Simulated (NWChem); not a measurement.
System: C$_{2}$H$_{3}$FN$_{2}$Si; SMILES N(/[SiH2]F)=C\C#N

The following NWChem deck was run.

```
start job
memory heap 200 mb stack 900 mb global 1100 mb
geometry units angstroms noautoz
  N     -0.113784    -3.556471     0.000000
  C     -0.217270    -2.398930     0.000000
  C     -0.397996    -0.958285     0.000000
  N      0.599043    -0.171668     0.000000
  Si     0.522313     1.570424     0.000000
  F     -1.011207     2.082464     0.000000
  H     -1.449710    -0.639871     0.000000
  H      1.191754     2.036404    -1.232558
  H      1.191754     2.036404     1.232558
end
basis spherical
  * library def2-tzvp
end
dft
  xc xpbe96 cpbe96
  iterations 150
  semidirect filesize 400000000
  mulliken
end
task dft energy
```

Parts of the log:

```
             Northwest Computational Chemistry Package (NWChem) 7.3.0
             --------------------------------------------------------

 CS  symmetry detected

                             Geometry "geometry" -> ""
                             -------------------------

 Output coordinates in angstroms (scale by  1.889725989 to convert to a.u.)

  No.       Tag          Charge          X              Y              Z
 ---- ---------------- ---------- -------------- -------------- --------------
    1 N                    7.0000    -0.05822420    -3.51719911     0.00000000
    2 C                    6.0000    -0.17271662    -2.36069489     0.00000000
    3 C                    6.0000    -0.36713856    -0.92183422     0.00000000
    4 N                    7.0000     0.62237265    -0.12576849     0.00000000
    5 Si                  14.0000     0.52907449     1.61551479     0.00000000
    6 F                    9.0000    -1.00924690     2.11294403     0.00000000
    7 H                    1.0000    -1.42183388    -0.61343905     0.00000000
    8 H                    1.0000     1.19405257     2.08784176    -1.23255800
    9 H                    1.0000     1.19405257     2.08784176     1.23255800

 Effective nuclear repulsion energy (a.u.)     250.0109798198

      Symmetry information
      --------------------

 Group name             Cs
 Group number              2
 Group order               2
 No. of unique centers     8

  pbe96 is a nonlocal functional; adding pw91lda local functional.

                                 NWChem DFT Module
                                 -----------------

 Summary of "ao basis" -> "ao basis" (spherical)
 ------------------------------------------------------------------------------
       Tag                 Description            Shells   Functions and Types
 ---------------- ------------------------------  ------  ---------------------
 N                         def2-tzvp                11       31   5s3p2d1f
 C                         def2-tzvp                11       31   5s3p2d1f
 Si                        def2-tzvp                13       37   5s5p2d1f
 F                         def2-tzvp                11       31   5s3p2d1f
 H                         def2-tzvp                 4        6   3s1p

      Symmetry analysis of basis
      --------------------------

        a'        141
        a"         69

            General Information
            -------------------
          SCF calculation type: DFT
          Wavefunction type:  closed shell.
          No. of atoms     :     9
          No. of electrons :    52
           Alpha electrons :    26
            Beta electrons :    26
          Charge           :     0
          Spin multiplicity:     1
          Use of symmetry is: on ; symmetry adaption is: on
          Maximum number of iterations: 150
          AO basis - number of functions:   210
                     number of shells:    80
          Convergence on energy requested:  1.00D-06
          Convergence on density requested:  1.00D-05
          Convergence on gradient requested:  5.00D-04

              XC Information
              --------------
          PerdewBurkeErnzerhof Exchange Functional  1.000
            Perdew 1991 LDA Correlation Functional  1.000 local
           PerdewBurkeErnz. Correlation Functional  1.000 non-local

             Grid Information
             ----------------
          Grid used for XC integration:  medium
          Radial quadrature: Mura-Knowles
          Angular quadrature: Lebedev.
          Tag              B.-S. Rad. Rad. Pts. Rad. Cut. Ang. Pts.
          ---              ---------- --------- --------- ---------
          N                   0.65       49          14.0       434
          C                   0.70       49          12.0       434
          Si                  1.10       88          12.0       590
          F                   0.50       49          13.0       434
          H                   0.35       45          13.0       434
          Grid pruning is: on
          Number of quadrature shells:   423
          Spatial weights used:  Erf1

      Superposition of Atomic Density Guess
      -------------------------------------

 Sum of atomic energies:        -573.71867650

      Non-variational initial energy
      ------------------------------

 Total energy =    -576.025359
 1-e energy   =   -1286.477383
 2-e energy   =     460.441045
 HOMO         =      -0.324556
 LUMO         =      -0.094968

      Symmetry analysis of molecular orbitals - initial
      -------------------------------------------------

  Numbering of irreducible representations:

     1 a'          2 a"

  Orbital symmetries:

     1 a'          2 a'          3 a'          4 a'          5 a'
     6 a'          7 a'          8 a'          9 a'         10 a"
    11 a'         12 a'         13 a'         14 a'         15 a'
    16 a'         17 a"         18 a'         19 a'         20 a'
    21 a"         22 a'         23 a"         24 a'         25 a"
    26 a'         27 a"         28 a'         29 a'         30 a'
    31 a'         32 a'         33 a"         34 a"         35 a'
    36 a'

------------------------------------------------------------
EAF file 0: "./job.aoints.0" size=383254528 bytes
------------------------------------------------------------
               write      read    awrite     aread      wait
               -----      ----    ------     -----      ----
     calls:      731         0         0         0         0
   data(b): 3.83e+08  0.00e+00  0.00e+00  0.00e+00
   time(s): 0.00e+00  0.00e+00  0.00e+00  0.00e+00  0.00e+00
rate(mb/s): 0.00e+00  0.00e+00
------------------------------------------------------------

     ---------------------------------------------
      Total Density - Mulliken Population Analysis
     ---------------------------------------------

    Atom       Charge   Shell Charges
 -----------   ------   -------------------------------------------------------
    1 N    7     7.61   0.82  1.15  0.63  0.93  0.26  1.47  1.60  0.69  0.01  0.03  0.00
    2 C    6     5.60   0.86  1.12  0.59  0.56  0.09  1.04  1.01  0.26  0.03  0.03  0.02
    3 C    6     5.55   0.86  1.12  0.54  0.59  0.09  1.02  0.98  0.25  0.03  0.07  0.01
    4 N    7     7.68   0.82  1.16  0.59  0.88  0.21  1.54  1.80  0.65  0.01  0.03  0.00
    5 Si  14    13.08   2.00  0.59  1.39  0.82  0.38  4.11  1.73  0.48  0.95  0.26  0.16  0.15  0.06
    6 F    9     9.52   0.77  1.20  0.61  1.01  0.31  2.37  2.36  0.88  0.00  0.01  0.00
    7 H    1     0.86   0.24  0.45  0.15  0.02
    8 H    1     1.05   0.23  0.54  0.28  0.01
    9 H    1     1.05   0.23  0.54  0.28  0.01

   convergence    iter        energy       DeltaE   RMS-Dens  Diis-err
 ---------------- ----- ----------------- --------- --------- ---------
 d= 0,ls=0.0,diis     1   -576.3674091971 -8.26D+02  1.15D-02  2.05D+00
 d= 0,ls=0.0,diis     2   -575.4992557934  8.68D-01  8.52D-03  9.66D+00
 d= 0,ls=0.0,diis     3   -576.4908452553 -9.92D-01  2.95D-03  5.66D-01
 d= 0,ls=0.0,diis     4   -576.5013600195 -1.05D-02  1.90D-03  4.73D-01
 d= 0,ls=0.0,diis     5   -576.5447528959 -4.34D-02  6.16D-04  4.03D-02
  Resetting Diis
 d= 0,ls=0.0,diis     6   -576.5487704515 -4.02D-03  2.32D-04  1.13D-02
 d= 0,ls=0.0,diis     7   -576.5498462423 -1.08D-03  1.19D-04  2.48D-04
 d= 0,ls=0.0,diis     8   -576.5498129624  3.33D-05  7.05D-05  6.32D-04
 d= 0,ls=0.0,diis     9   -576.5498625895 -4.96D-05  2.46D-05  8.60D-05
 d= 0,ls=0.0,diis    10   -576.5498719054 -9.32D-06  6.85D-06  6.64D-06
 d= 0,ls=0.0,diis    11   -576.5498725875 -6.82D-07  1.40D-06  3.89D-07

         Total DFT energy =     -576.549872587511
      One electron energy =    -1289.849724730175
           Coulomb energy =      519.950778603002
    Exchange-Corr. energy =      -56.661906280173
 Nuclear repulsion energy =      250.010979819836

 Numeric. integr. density =       51.999997573893

                  Occupations of the irreducible representations
                  ----------------------------------------------

                     irrep           alpha         beta
                     --------     --------     --------
                     a'               21.0         21.0
                     a"                5.0          5.0

                       DFT Final Molecular Orbital Analysis
                       ------------------------------------

 Vector   24  Occ=2.000000D+00  E=-3.259514D-01  Symmetry=a'
              MO Center= -1.0D-01, -2.8D+00, -5.5D-15, r^2= 2.1D+00
   Bfn.  Coefficient  Atom+Function         Bfn.  Coefficient  Atom+Function
  ----- ------------  ---------------      ----- ------------  ---------------
     6      0.331551  1 N  px                37      0.287880  2 C  px
     9      0.266039  1 N  px                40      0.234741  2 C  px
    12      0.139546  1 N  px                43      0.115385  2 C  px
   194      0.072811  7 H  s                 68     -0.072237  3 C  px
   100      0.071124  4 N  py               103      0.051772  4 N  py

 Vector   25  Occ=2.000000D+00  E=-3.043335D-01  Symmetry=a"
              MO Center=  4.0D-01, -3.1D-01, -7.5D-15, r^2= 6.6D+00
   Bfn.  Coefficient  Atom+Function         Bfn.  Coefficient  Atom+Function
  ----- ------------  ---------------      ----- ------------  ---------------
     8      0.219000  1 N  pz               101     -0.193562  4 N  pz
    11      0.177990  1 N  pz               104     -0.167492  4 N  pz
   141      0.153786  5 Si pz                39      0.150535  2 C  pz
   200     -0.151124  8 H  s                206      0.151124  9 H  s
    70     -0.150106  3 C  pz                73     -0.129118  3 C  pz

[...]
```

Level: PBE/def2-TZVP. Structure relaxed at the B3LYP/6-31G* (spherical d) level.
